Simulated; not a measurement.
The numbers below are computed, except where a source is named.
Species: Mg4+. Configuration: [He] 2s2 2p2 3s2 (not the ground configuration). Level of theory: scalar-relativistic Kohn-Sham, PBE, spin-polarised, spherical densities, finite nucleus; open shells are filled with parallel spins first; Fermi nuclear charge, rms radius 3.057 fm (a radial shooting solver on a logarithmic mesh with Libxc functionals).

Radial electron density D(r) = 4 pi r^2 rho(r):

```
   r/bohr * D(r) (the largest magnitude, 13.4, reaches the edge; | marks zero)
 0.004668 |*
 0.005886 | *
 0.007364 |  *
 0.009287 |   *
  0.01162 |     *
  0.01465 |        *
  0.01848 |            *
  0.02312 |                 *
  0.02916 |                        *
  0.03648 |                                *
    0.046 |                                        *
  0.05755 |                                                *
  0.07258 |                                                     *
   0.0908 |                                                      *
   0.1145 |                                                 *
   0.1433 |                                        *
   0.1807 |                             *
    0.226 |                      *
    0.285 |                      *
   0.3595 |                          *
   0.4497 |                             *
   0.5672 |                          *
   0.7096 |                  *
   0.8948 |         *
    1.119 |      *
    1.412 |      *
    1.766 |     *
    2.228 |  *
    2.787 |*
    3.514 *
    4.397 *
```

D(r) has 3 maxima, at r = 0.0845, 0.461, 1.47 bohr, and minima at 0.259, 1.20 bohr, inside which lie 2.19, 6.23 electrons.

The calculation behind this took 0.08 s (wall time) on one thread (processor not recorded).
